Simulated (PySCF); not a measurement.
Intended: C₄H₇ (SMILES [CH]=C(C)C), doublet, geometry from GFN2-xTB, BLYP/3-21G in PySCF.

PySCF was given this input:
```python
from pyscf import gto, scf, dft

mol = gto.Mole()
mol.atom = '''
    C    -0.583258    1.373173    0.146111
    C    -0.059427    0.196428    0.020727
    C     1.426492   -0.044548   -0.014924
    C    -0.885523   -1.076578   -0.104837
    H    -1.544923    1.825355    0.199792
    H     1.971176    0.890456    0.077750
    H     1.716692   -0.705331    0.801046
    H     1.704003   -0.524102   -0.952833
    H    -1.948959   -0.856828   -0.074436
    H    -0.650208   -1.569295   -1.046637
    H    -0.637479   -1.751104    0.712854
'''
mol.basis = '3-21g'
mol.charge = 0
mol.spin = 1
mol.verbose = 3
mol.build()

mf = dft.UKS(mol)
mf.xc = 'blyp'
mf.max_cycles = 200
mf.conv_tol = 1e-2
mf.kernel()
```

It wrote (shortened):

```
<class 'pyscf.dft.uks.UKS'> does not have attributes  max_cycles

converged SCF energy = -155.582901420577  <S^2> = 0.75483395  2S+1 = 2.0048281
```

Question: Find the mistake and give the fix.

Answer: mf.max_cycles is no attribute (max_cycle is), and conv_tol is loose. The run ends without an error, but with the wrong result: -155.58290 Eh against -155.58478 Eh for the correct input (1.18 kcal/mol). The miss comes from the loose conv_tol, which stops the SCF after 4 cycles in place of 11; the misspelt attribute is only reported in the log and ignored. <S^2> gives no warning (0.755 against 0.756). Mend: drop both lines.
```diff
 mf.xc = 'blyp'
-mf.max_cycles = 200
-mf.conv_tol = 1e-2
 mf.kernel()
```
